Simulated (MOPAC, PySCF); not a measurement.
Series SiXY, Y = methyl, computed as singlets and as triplets. All species are isolated molecules in the gas phase. One relaxed conformer stands for each flexible species; it need not be the lowest. Strings in code marks are SMILES.

Quantity: adiabatic spin-state energy, in kcal/mol. HF references are unrestricted for open shells and restricted for singlets. Semi-empirical values (MOPAC) are differences of heats of formation.

Level 1: B3LYP-D3(BJ)/def2-TZVP (PySCF)
Level 2: PBE-D3(BJ)/def2-TZVP // B3LYP-D3(BJ)/def2-TZVP (PySCF)
Level 3: frozen-core MP2/6-31G* // B3LYP-D3(BJ)/def2-TZVP (PySCF)
Level 4: AM1 // B3LYP-D3(BJ)/def2-TZVP (MOPAC)

```csv
species,level 1,level 2,level 3,level 4
`C[Si]O`: multiplicity 3 minus multiplicity 1,42.3,38.7,39.1,-5.48
`C[Si]Cl`: multiplicity 3 minus multiplicity 1,37.3,33.8,32.2,-16.2
`C[Si]S`: multiplicity 3 minus multiplicity 1,34.7,31.4,30.3,-16.7
`[C-]#[N+][Si]C`: multiplicity 3 minus multiplicity 1,34.2,29.9,31.0,-17.1
`C[Si]C=O`: multiplicity 3 minus multiplicity 1,16.1,12.8,23.2,-27.0
`B[Si]C`: multiplicity 3 minus multiplicity 1,6.73,3.70,3.10,-24.2
`C[Si]F`: multiplicity 3 minus multiplicity 1,42.5,38.9,39.7,-10.3
`C[Si]C`: multiplicity 3 minus multiplicity 1,26.3,22.4,20.1,-21.7
```
